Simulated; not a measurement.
Consider the ligand exchange at a Zn–O bond: `OC[O][Zn][Br]` + H–F → `[F][Zn][Br]` + `OCO`.

Gas-phase electronic energies from the program, PBE0-D4/def2-TZVP geometries. CCSD(T)/CBS is the MP2 limit (def2-TZVPP, def2-QZVPP) plus CCSD(T) − MP2 in def2-TZVPP, frozen cores. This one scheme is used for every species. Functionals use def2-TZVPP. B3LYP here is the variant with VWN-RPA as its local correlation; programs differ in this. For Br outer-core shells are correlated without core-valence functions, which leaves a few kJ/mol of doubt a bond. Scalar relativity is left out up to krypton. One conformer a species, not always the lowest. Close contacts that the SMILES don't draw, and that count in the energies: Zn···O 2.23 Å in `OC[O][Zn][Br]`.

CCSD(T)/CBS gives -9.0 kJ/mol.

Q: Another level gave -13.6 kJ/mol. Which?
A. B3LYP-D4/def2-TZVPP
B. ωB97M-V/def2-TZVPP
C. CCSD(T)/def2-TZVPP
D. B3LYP/def2-TZVPP

A: B. ωB97M-V -13.6, B3LYP-D4 -17.9, B3LYP -26.0, CCSD(T)/def2-TZVPP -5.5 kJ/mol.

Largest T1 diagnostic among the species: 0.014.

In def2-TZVPP, CCSD(T) changes the Hartree–Fock value by +19.8 kJ/mol (the triples alone add +3.8 kJ/mol) and MP2 changes it by +21.1 kJ/mol. The D4 term adds +8.1 kJ/mol with B3LYP and +4.5 kJ/mol with PBE0; it sums over pairs of atoms, weighted by their polarisabilities, and B3LYP, whose exchange is more repulsive, gets the larger term. From PBE to PBE0 (25 % exact exchange), in def2-TZVPP and without D4, ΔE moves by +4.2 kJ/mol.

CCSD(T)/CBS has its own doubt, a few kJ/mol and more with outer-core shells, so smaller differences from it don't rank the levels.

Wall times of runs on species here (2 to 8 atoms): PBE0-D4/def2-TZVPP single point (4 runs), 0.15 to 6 s each; PBE0-D4/def2-TZVP vibrational analysis (3 runs), 1.2 s to 3.6 min each. They ran on 2 to 4 threads of AMD EPYC 7R13 or Arm Neoverse V1 (where recorded). Some hosts were shared, so the times are rough. The program was a development build.
